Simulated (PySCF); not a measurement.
A survey of $^{19}$F NMR shifts

Computational details: GIAO PBE0/pcSseg-1 shieldings, GFN2-xTB structure, in PySCF (one conformer, relativity neglected, fast rotation and ring inversion assumed for equivalent nuclei, in vacuum).

Shieldings were converted by a linear fit to measured shifts: $^{19}$F: δ = 146.13 − 0.903σ +14.6 on sp3 carbon (rms 6.0 ppm, 223 shifts, 7.0 ppm with the 5 outliers that the fit left out vs CFCl3, solution or neat liquid). A few per cent of atoms miss by over 2 rms, more outside the fitted compound classes.

(1) Give the $^{19}$F shifts of `C#CC(=C)C/C(C#CC)=C/F`.

(2) Match the shifts -74.1, -94.8, -103.0, -132.8, -216.6 ppm to `FC1=Cc2ccccc2CC1`, `Cc1ccc2c(c1)C(F)=CC2`, `C=CC(=C)C(F)=C1C=CC=C1`, `Fc1ccc(C#P)cc1`, `C[C@H](F)[SiH2]O[SiH2]O[SiH3]`.

Results:

(1) 
```csv
compound,environment,δ (ppm)
C#CC(=C)C/C(C#CC)=C/F,vinylic fluorine,-110.3
```

(2) -74.1: C=CC(=C)C(F)=C1C=CC=C1 (vinylic fluorine); -94.8: FC1=Cc2ccccc2CC1 (vinylic fluorine); -103.0: Fc1ccc(C#P)cc1 (aryl fluorine); -132.8: Cc1ccc2c(c1)C(F)=CC2 (vinylic fluorine); -216.6: C[C@H](F)[SiH2]O[SiH2]O[SiH3] (fluorine on an sp3 carbon).

Cost: 6 timed runs behind this (PBE0/pcSseg-1 NMR shielding; inputs of 13 to 20 atoms) took 27 to 95 s of wall time each (median 53 s), on one thread of various Arm Neoverse and Intel Xeon processors (where recorded). Some hosts were shared with other jobs, which can slow a run.
